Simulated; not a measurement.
Isolated molecules relaxed with PBE0-D4/def2-TZVP; ΔE leaves out vibrations. CBS: MP2 limit from def2 TZ/QZ plus the TZ coupled-cluster correction, frozen cores. DFT in def2-TZVPP. HSE06 is defined as in plane-wave codes. For Ti outer-core shells are correlated without core-valence functions, which leaves a few kJ/mol of doubt a bond. Scalar relativity is left out up to krypton. Each species was taken in one conformer, which may not be the lowest.

Reaction (redistribution): `[OH][Ti]([F])([Cl])[Cl]` + `CC1=CC(C(F)(F)F)=[O+][Ti-]([CH3])([F])([F])[O]1` → `CC1=CC(C(F)(F)F)=[O+][Ti-]([OH])([Cl])([Cl])[O]1` + `[CH3][Ti]([F])([F])[F]`

`[OH][Ti]([F])([Cl])[Cl]`:

```xyz
6

O    -0.046    1.224    0.632
Ti    0.049   -0.325   -0.181
F    -1.497   -1.117   -0.077
Cl    1.561   -1.570    0.788
Cl    0.560   -0.020   -2.284
H    -0.626    1.809    1.121
```

`CC1=CC(C(F)(F)F)=[O+][Ti-]([CH3])([F])([F])[O]1`:

```xyz
21

C    -1.646   -2.608    0.444
C    -0.805   -1.382    0.358
C    -1.262   -0.159    0.852
C    -0.438    0.952    0.804
C    -0.922    2.290    1.379
F    -0.115    2.686    2.359
F    -0.916    3.221    0.428
F    -2.160    2.208    1.869
O     0.722    0.995    0.327
Ti    1.893   -0.395   -0.613
C     1.846    0.937   -2.179
F     2.512   -1.720   -1.608
F     3.231   -0.058    0.471
O     0.338   -1.528   -0.180
H    -2.618   -2.411    0.891
H    -1.116   -3.360    1.033
H    -1.775   -3.023   -0.558
H    -2.243   -0.087    1.293
H     1.890    1.965   -1.822
H     0.901    0.767   -2.707
H     2.681    0.709   -2.845
```

`CC1=CC(C(F)(F)F)=[O+][Ti-]([OH])([Cl])([Cl])[O]1`:

Cartesian coordinates in Å:
```
C -2.220 -0.356 -1.611
C -1.005 -0.236 -0.755
C -0.808 0.908 0.051
C 0.319 1.010 0.819
C 0.578 2.265 1.656
F 0.683 1.945 2.942
F -0.405 3.158 1.530
F 1.712 2.843 1.272
O 1.242 0.141 0.932
Ti 1.552 -1.665 0.262
O 2.144 -2.139 -1.347
Cl 3.487 -1.737 1.328
Cl 0.415 -3.243 1.291
O -0.181 -1.180 -0.793
H -2.881 0.504 -1.516
H -1.915 -0.469 -2.654
H -2.757 -1.266 -1.333
H -1.531 1.708 0.045
H 1.569 -2.191 -2.116
```

`[CH3][Ti]([F])([F])[F]`:

```xyz
8

C    -0.629   -0.853    0.075
Ti    0.576    0.781   -0.069
F     2.214    0.180    0.066
F     0.237    1.487   -1.634
F     0.124    1.826    1.260
H    -0.392   -1.546   -0.737
H    -0.458   -1.340    1.040
H    -1.673   -0.536    0.000
```

```csv
level,ΔE (kJ/mol),difference from CCSD(T)/CBS
LDA (SPW92),12.7,3.4
PBE-D4,9.6,0.3
revPBE-D4,7.3,-2.0
HSE06-D4,11.4,2.1
BHLYP-D4,14.4,5.1
ωB97X-V,14.0,4.7
LC-ωPBE,16.2,6.9
RPA@PBE/def2-TZVPP,10.7,1.4
MP2/def2-SVP,15.6,6.3
CCSD(T)/def2-SVP,16.2,6.9
CCSD(T)/CBS,9.3,0
```

Largest T1 diagnostic among the species: 0.024, so the coupled-cluster value is less sure than usual.

At CCSD(T), def2-SVP lies +6.9 kJ/mol from the extrapolated value and def2-TZVPP +2.1 kJ/mol. In def2-TZVPP, CCSD(T) changes the Hartree–Fock value by −7.7 kJ/mol (the triples alone add −2.5 kJ/mol) and MP2 changes it by −8.4 kJ/mol.

CCSD(T)/CBS has its own doubt, a few kJ/mol and more with outer-core shells, so smaller differences from it don't rank the levels.

Wall times of runs on species here (6 to 21 atoms): revPBE-D4/def2-TZVPP single point (4 runs), 1.4 to 2.5 s each on 4 to 11 threads, plus one NVIDIA H100 GPU for 2 of the runs; BHLYP-D4/def2-TZVPP single point (4 runs), 2.1 to 2.5 s each on 4 to 11 threads, plus one NVIDIA H100 GPU for 2 of the runs; PBE0-D4/def2-TZVPP single point (4 runs), 2.3 to 2.5 s each on 4 to 11 threads, plus one NVIDIA H100 GPU for 2 of the runs; wB97X-V/def2-TZVPP single point (4 runs), 3.4 to 5.5 s each on 4 to 11 threads, plus one NVIDIA H100 GPU for 2 of the runs; PBE0-D4/def2-TZVP relaxation (4 runs), 11 to 40 s each on 4 to 11 threads, plus one NVIDIA H100 GPU for 2 of the runs; CCSD(T)/def2-TZVPP single point (4 runs), 45 s to 1.9 min each on 4 to 11 threads, plus one NVIDIA H100 GPU for 2 of the runs. They ran on various AMD EPYC and Intel Xeon processors. The hosts were shared, so the times are rough. The program was a development build.
